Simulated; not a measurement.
Species: Es3+. Configuration: [Rn] 5f6 6d2 7s1 7p1 (not the ground configuration).

Calculated with a radial shooting solver on a logarithmic mesh with Libxc functionals: scalar-relativistic Kohn-Sham, SCAN, spin-polarised, spherical densities, finite nucleus; open shells are filled with parallel spins first (spin-orbit coupling, left out, can overturn this in heavy ions); meta-GGA in the generalised Kohn-Sham scheme; Fermi nuclear charge, rms radius 5.85 fm (estimated from 0.836 A^(1/3) + 0.57 fm).

Energy parts (hartree):
part                       energy
total                 -33795.3032
kinetic                41074.6032
electron-nucleus      -86567.3215
Hartree                12236.4879
exchange-correlation    -539.0729

Orbitals (lengths in bohr, moments of r in powers of bohr; <r^-3> diverges for s and p1/2):
| orbital | occ. | eigenvalue (hartree) | <1/r> | <r> | <r^2> | <r^-3> |
|---|---|---|---|---|---|---|
| 1s up | 1 | -5115.185 | 140.8 | 0.01220 | 0.0002113 | - |
| 1s down | 1 | -5115.184 | 140.8 | 0.01220 | 0.0002113 | - |
| 2s up | 1 | -987.7061 | 33.28 | 0.05112 | 0.003123 | - |
| 2s down | 1 | -987.7006 | 33.28 | 0.05112 | 0.003123 | - |
| 2p up | 3 | -797.9013 | 26.56 | 0.04872 | 0.002916 | 65370 |
| 2p down | 3 | -797.8957 | 26.56 | 0.04872 | 0.002916 | 65370 |
| 3s up | 1 | -257.5302 | 12.18 | 0.1321 | 0.02002 | - |
| 3s down | 1 | -257.4960 | 12.18 | 0.1321 | 0.02002 | - |
| 3p up | 3 | -205.5595 | 10.32 | 0.1381 | 0.02218 | 16340 |
| 3p down | 3 | -205.5196 | 10.32 | 0.1381 | 0.02217 | 16340 |
| 3d up | 5 | -165.3204 | 9.469 | 0.1263 | 0.01863 | 1683 |
| 3d down | 5 | -165.2830 | 9.470 | 0.1263 | 0.01863 | 1684 |
| 4s up | 1 | -70.37501 | 5.331 | 0.2839 | 0.09092 | - |
| 4s down | 1 | -70.34465 | 5.329 | 0.2840 | 0.09094 | - |
| 4p up | 3 | -53.39604 | 4.600 | 0.3089 | 0.1083 | 4471 |
| 4p down | 3 | -53.36901 | 4.599 | 0.3089 | 0.1083 | 4469 |
| 4d up | 5 | -37.99887 | 4.147 | 0.3195 | 0.1174 | 426.8 |
| 4d down | 5 | -37.96488 | 4.148 | 0.3195 | 0.1173 | 426.7 |
| 4f up | 7 | -22.39335 | 3.806 | 0.3100 | 0.1117 | 98.02 |
| 4f down | 7 | -22.34102 | 3.807 | 0.3099 | 0.1115 | 98.04 |
| 5s up | 1 | -17.93209 | 2.456 | 0.5776 | 0.3724 | - |
| 5s down | 1 | -17.79519 | 2.462 | 0.5767 | 0.3714 | - |
| 5p up | 3 | -12.50543 | 2.104 | 0.6508 | 0.4745 | 1146 |
| 5p down | 3 | -12.34105 | 2.109 | 0.6503 | 0.4742 | 1153 |
| 5d up | 5 | -7.19929 | 1.787 | 0.7445 | 0.6273 | 94.36 |
| 5d down | 5 | -7.01302 | 1.788 | 0.7454 | 0.6299 | 94.70 |
| 6s up | 1 | -4.02377 | 1.099 | 1.215 | 1.644 | - |
| 6s down | 1 | -3.93475 | 1.092 | 1.220 | 1.658 | - |
| 6p up | 3 | -2.60729 | 0.8841 | 1.468 | 2.406 | 215.2 |
| 6p down | 3 | -2.49505 | 0.8929 | 1.456 | 2.366 | 221.8 |
| 5f up | 6 | -2.25454 | 1.330 | 0.9773 | 1.119 | 13.53 |
| 6d up | 2 | -1.31235 | 0.6461 | 1.965 | 4.351 | 12.10 |
| 7s up | 1 | -1.18700 | 0.4943 | 2.611 | 7.579 | - |
| 7p up | 1 | -0.82087 | 0.3941 | 3.245 | 11.70 | 45.84 |

The highest occupied level is 7p up at -22.337 eV. Spin moment in Bohr magnetons: 10.

Empty levels of this run are not shown, since the potential may be unsettled where no density lies.

Cost: the run behind this needed 0.33 s of wall time on one thread (processor not recorded).
